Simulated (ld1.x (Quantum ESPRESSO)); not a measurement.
Scattering properties, PAW potential for Am (Z = 95)

ld1.x (Quantum ESPRESSO) 7.5 input, shortened:

```
&input
   title='Am', zed=95., rel=1, dft='PBESOL', iswitch=3,
   config='[Rn] 5f6 6d1 7s2 7p0'
 /
 &inputp
   pseudotype=3, lpaw=.true., tm=.true., lloc=-2, rcloc=2.20,
   nlcc=.true., new_core_ps=.true.,
   which_augfun='BESSEL', rmatch_augfun=1.70
 /
6
6S  1  0   2.00   0.00  2.15  2.30  0.0
7S  2  0   2.00   0.00  2.15  2.30  0.0
6P  2  1   6.00   0.00  2.50  3.00  0.0
7P  3  1   0.00   0.00  2.50  3.00  0.0
6D  3  2   1.00   0.00  2.85  3.30  0.0
6D  3  2   0.00   0.65  2.85  3.30  0.0
 &test
   configts(1)='6s2 6p6 6d1 7s2 7p0'
 /
```

The phase is arctan(r·u′/u) with u = r·R(r), unwrapped; energies in Ry, scanned from -6 to 5 Ry. A pole is an energy at which the radial function vanishes at the test radius. The pseudo phase is shifted by a multiple of π to meet the all-electron one at the reference energy, and phase errors are pseudo minus all-electron; the curves can meet again beyond the range given. Levels narrower than the energy grid can be missing from the lists of poles.

```tsv
channel	radius (bohr)	reference energy (Ry)	poles, all-electron	poles, pseudo	unbroken range about the reference energy with phases within 0.05 rad	phase error 1 Ry above the reference energy (rad)
s	3.59	-0.33	-3.96, 0.86	-3.96, 0.85	below 2.6	-0.001
p	3.59	-0.08	-1.82, 2.12	-1.82, 2.16	-1.9 to 3.5	-0.004
d	3.59	-0.16	0.30, 4.09	0.30, 4.64	below 1.7	+0.000
```

The ghost test of this file was not conclusive. Its overlap operator is not positive definite in a basis up to 400 Ry (lowest eigenvalue p -0.35), so the file is unfit for use: the generalised eigenproblem breaks down once the basis is large enough, and its test numbers describe a broken file.

Phases in the d channel:

| E (Ry) | all-electron | pseudo |
| --- | --- | --- |
| -6.00 | 1.456 | 1.456 |
| -5.48 | 1.450 | 1.450 |
| -4.96 | 1.444 | 1.444 |
| -4.44 | 1.436 | 1.437 |
| -3.92 | 1.427 | 1.427 |
| -3.40 | 1.416 | 1.416 |
| -2.88 | 1.401 | 1.402 |
| -2.36 | 1.381 | 1.382 |
| -1.84 | 1.352 | 1.353 |
| -1.32 | 1.302 | 1.302 |
| -0.80 | 1.178 | 1.179 |
| -0.28 | 0.101 | 0.101 |
| 0.24 | -1.539 | -1.539 |
| 0.76 | -1.737 | -1.737 |
| 1.28 | -1.942 | -1.940 |
| 1.80 | -2.749 | -2.682 |
| 2.32 | -4.244 | -4.182 |
| 2.84 | -4.533 | -4.499 |
| 3.36 | -4.635 | -4.605 |
| 3.88 | -4.693 | -4.661 |
| 4.40 | -4.737 | -4.698 |
| 4.92 | -4.780 | -4.727 |

Time and hardware: the calculation behind this needed 1.6 s of wall time on one thread (processor not recorded).
